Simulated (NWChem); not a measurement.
```
                     SMILES   formula       geometry optimised at
-  ------------------------  --------  --------------------------
A                  [Cl][Au]      AuCl               PBE0/def2-SVP
B  [Ge@@H]([NH2])([OH])[Cl]  GeNH4OCl               PBE0/def2-SVP
C            F[SiH2][SiH2]O   Si2H5OF  B3LYP/6-31G* (spherical d)
D                       CBI     CH4BI               PBE0/def2-SVP
```

Task: Rank by vertical ionisation energy (ΔSCF), lowest first, as NWChem gives it at B3LYP/def2-SVPD; def2 core potentials past Kr. Flexible species stand in one conformer each, which need not be the lowest.

Result: D (9.66 eV), C (10.10 eV), B (10.34 eV), A (10.56 eV)
